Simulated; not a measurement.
Reaction (substitution at a C–Si bond): `C=C[SiH2]CN` + `BS` → `BSC=C` + `NC[SiH3]`

Computed with an electronic-structure code on PBE0-D4/def2-TZVP structures; ΔE is electronic, products minus reactants. CCSD(T)/CBS adds triple-zeta CCSD(T) − MP2 to the extrapolated MP2 energy (def2 sets, frozen cores). This one scheme is used for every species. Functionals use def2-TZVPP. One conformer a species, not always the lowest.

```tsv
species	CAM-B3LYP-D4 energy (Eh)
`C=C[SiH2]CN`	-463.94369
`BS`	-424.86704
`BSC=C`	-502.24553
`NC[SiH3]`	-386.55501
```

Task: Work out ΔE.

Result: ΔE = (-502.24553) + (-386.55501) − (-463.94369) − (-424.86704) = 0.01019 Eh = +26.8 kJ/mol. CCSD(T)/CBS gives +28.7 kJ/mol.

Largest T1 diagnostic among the species: 0.015.

From BLYP to BHLYP (50 % exact exchange), in def2-TZVPP and without D4, ΔE moves by +4.5 kJ/mol. Leaving LDA and LC-ωPBE aside and taking each functional with its dispersion term where it has one, the values, not all of them listed here, spread over 7.6 kJ/mol, from revPBE-D4 to ωB97M-V. LDA lies −3.5 kJ/mol from PBE without D4.

Wall-clock times of runs on species here: PBE0-D4/def2-TZVP vibrational analysis (4 runs), 8 s to 6.5 min each. They ran on 2 to 4 threads of various AMD EPYC and Arm Neoverse processors (where recorded). Some shared hosts; development build.
